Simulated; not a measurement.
Results of a calculation; reference values are marked as such.
Removal energies from the nobelium ion No10+, [Hg] 5f(5/2: 6, 7/2: 2) 6p(1/2: 2, 3/2: 2), by Delta-SCF beside the eigenvalue of the level emptied. Level of theory: Dirac Kohn-Sham, BLYP, spin-unpolarised, spherical densities, finite nucleus; Fermi nuclear charge, rms radius of each element as measured or else 0.836 A^(1/3) + 0.57 fm (a radial shooting solver on a logarithmic mesh with Libxc functionals). Sub-shells are occupied by j as written (lower j first in brackets).

| removed from | final configuration | Delta-SCF (eV) | -eigenvalue (eV) |
|---|---|---|---|
| 6p3/2 | [Hg] 5f(5/2: 6, 7/2: 2) 6p(1/2: 2, 3/2: 1) | 172.15 | 163.76 |
| 5f7/2 | [Hg] 5f(5/2: 6, 7/2: 1) 6p(1/2: 2, 3/2: 2) | 180.07 | 168.41 |
| 5f5/2 | [Hg] 5f(5/2: 5, 7/2: 2) 6p(1/2: 2, 3/2: 2) | 183.41 | 171.61 |
| 6p1/2 | [Hg] 5f(5/2: 6, 7/2: 2) 6p(1/2: 1, 3/2: 2) | 198.99 | 189.63 |

Run times: 5 timed runs behind this took 0.2 s of wall time each, on one thread (processor not recorded).
